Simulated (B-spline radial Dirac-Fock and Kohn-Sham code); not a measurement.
Magnetic form factor of the 5d shell of Es²⁸⁺

System: einsteinium as Es²⁸⁺, configuration [Xe] 4f14 5d3.

The run's input, task.json:

```json
{"items": [{
  "Z": 99,
  "q": 28,
  "cfg": [[1, 0, 2], [2, 0, 2], [2, 1, 6], [3, 0, 2], [3, 1, 6], [3, 2, 10], [4, 0, 2], [4, 1, 6], [4, 2, 10], [4, 3, 14], [5, 0, 2], [5, 1, 6], [5, 2, 3]],
  "A": 252,
  "rrms": 5.8505,
  "do": ["scatter"],
  "s": [0.0, 0.05, 0.1, 0.15, 0.2, 0.25, 0.3, 0.35, 0.4, 0.45, 0.5, 0.6, 0.7, 0.8, 0.9, 1.0, 1.1, 1.2, 1.4, 1.6, 1.8, 2.0, 2.5, 3.0, 3.5, 4.0, 5.0, 6.0],
  "pz": [0, 0.1, 0.2, 0.3, 0.4, 0.5, 0.6, 0.8, 1.0, 1.2, 1.4, 1.6, 1.8, 2.0, 2.5, 3.0, 4.0, 5.0, 7.0, 10.0, 15.0, 20.0, 30.0, 40.0, 60.0, 100.0],
  "hv_scatter": [1000, 2000, 8047.8, 20000, 100000, 200000, 500000, 1000000]
}]}
```

Run with: `python xray_run.py task.json out`

Level of theory: configuration-average Dirac-Fock orbitals; a radial finite-basis atomic code. ⟨j_K⟩ is the integral of the 5d radial density with the spherical Bessel function j_K(4πsr), s = sin θ/λ.

```
s (Å⁻¹)     ⟨j0⟩     ⟨j2⟩    ⟨j4⟩
      0   1.0000   0.0000  0.0000
   0.05   0.9910   0.0036  0.0000
    0.1   0.9643   0.0142  0.0001
   0.15   0.9212   0.0310  0.0003
    0.2   0.8636   0.0531  0.0010
   0.25   0.7939   0.0791  0.0024
    0.3   0.7149   0.1074  0.0048
   0.35   0.6299   0.1362  0.0084
    0.4   0.5420   0.1640  0.0135
   0.45   0.4543   0.1893  0.0200
    0.5   0.3695   0.2108  0.0282
    0.6   0.2180   0.2386  0.0485
    0.7   0.1006   0.2436  0.0723
    0.8   0.0223   0.2269  0.0961
    0.9  -0.0193   0.1937  0.1165
      1  -0.0315   0.1512  0.1303
    1.1  -0.0237   0.1065  0.1358
    1.2  -0.0053   0.0657  0.1329
    1.4   0.0351   0.0091  0.1064
    1.6   0.0562  -0.0106  0.0668
```

Radial moments of the shell: ⟨r²⟩ = 0.4912, ⟨r⁴⟩ = 0.3347, ⟨r⁶⟩ = 0.2896 in powers of bohr.

Values without a named source are computed, but for edge energies of neutral atoms, which are taken from tables.
